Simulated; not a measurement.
Reaction (formal exchange of groups at the Al–H bond): `C=[N][AlH2]` + `Cl[SiH2]Br` → `C=[N][AlH][SiH2]Br` + HCl

Isolated molecules relaxed with PBE0-D4/def2-TZVP; ΔE leaves out vibrations. CCSD(T)/CBS adds triple-zeta CCSD(T) − MP2 to the extrapolated MP2 energy (def2 sets, frozen cores). This one scheme is used for every species. DFT in def2-TZVPP. B3LYP here is the variant with VWN-RPA as its local correlation; programs differ in this. HSE06 is defined as in plane-wave codes. For Br outer-core shells are correlated without core-valence functions, which leaves a few kJ/mol of doubt a bond. Scalar relativity is left out up to krypton. Each species was taken in one conformer, which may not be the lowest.

```csv
level,ΔE (kJ/mol),difference from CCSD(T)/CBS
PBE-D4,69.4,-14.6
revPBE-D4,71.5,-12.5
BLYP-D4,79.8,-4.2
r2SCAN-D4,82.9,-1.1
PBE0-D4,74.2,-9.8
B3LYP-D4,82.7,-1.3
r2SCANh-D4,83.6,-0.4
r2SCAN0-D4,84.7,0.7
HSE06-D4,74.0,-10.0
BHLYP-D4,88.4,4.4
CAM-B3LYP-D4,87.2,3.2
ωB97X-V,85.4,1.4
ωB97M-V,91.7,7.7
B2PLYP,89.1,5.1
PBE-QIDH,84.5,0.5
revPBE,72.7,-11.3
BLYP,83.7,-0.3
r2SCAN,84.2,0.2
PBE0,77.1,-6.9
B3LYP,86.8,2.8
r2SCANh,85.0,1.0
r2SCAN0,86.2,2.2
HSE06,77.0,-7.0
BHLYP,93.3,9.3
CAM-B3LYP,90.6,6.6
RPA@PBE/def2-TZVPP,78.2,-5.8
HF/def2-SVP,95.1,11.1
MP2/def2-SVP,86.7,2.7
CCSD/def2-SVP,79.2,-4.8
CCSD(T)/def2-SVP,77.5,-6.5
HF/def2-TZVPP,100.9,16.9
MP2/def2-TZVPP,91.4,7.4
SCS-MP2/def2-TZVPP,91.8,7.8
CCSD(T)/def2-TZVPP,80.1,-3.9
HF/def2-QZVPP,102.1,18.1
MP2/def2-QZVPP,94.1,10.1
SCS-MP2/def2-QZVPP,94.4,10.4
HF/CBS(def2),102.3,18.3
MP2/CBS(def2),95.3,11.3
CCSD/CBS(def2),86.2,2.2
CCSD(T)/CBS,84.0,0
```

Largest T1 diagnostic among the species: 0.015.

At CCSD(T), def2-SVP lies −6.5 kJ/mol from the extrapolated value and def2-TZVPP −3.9 kJ/mol. From BLYP to BHLYP (50 % exact exchange), in def2-TZVPP and without D4, ΔE moves by +9.6 kJ/mol. Leaving LDA and LC-ωPBE aside and taking each functional with its dispersion term where it has one, the values, not all of them listed here, spread over 26.1 kJ/mol, from PBE-D4 to B97M-V.

CCSD(T)/CBS has its own doubt, a few kJ/mol and more with outer-core shells, so smaller differences from it don't rank the levels.

Wall times of runs on species here (2 to 10 atoms): CCSD(T)/def2-QZVPP single point, 0.95 s on 2 threads; PBE-D4/def2-TZVPP single point (4 runs), 0.25 to 3.3 s each on 2 to 4 threads; LC-wPBE/def2-TZVPP single point (2 runs), 1.6 to 3.5 s each on 2 to 4 threads; r2SCAN-D4/def2-TZVPP single point (4 runs), 0.6 to 6.5 s each on 2 to 4 threads; wB97M-V/def2-TZVPP single point (4 runs), 0.8 to 16 s each on 2 to 4 threads; PBE0-D4/def2-TZVP vibrational analysis (4 runs), 1.5 s to 3.6 min each on 2 to 4 threads. The processor was Arm Neoverse V1 (where recorded). Some hosts were shared, and the program was a development build.
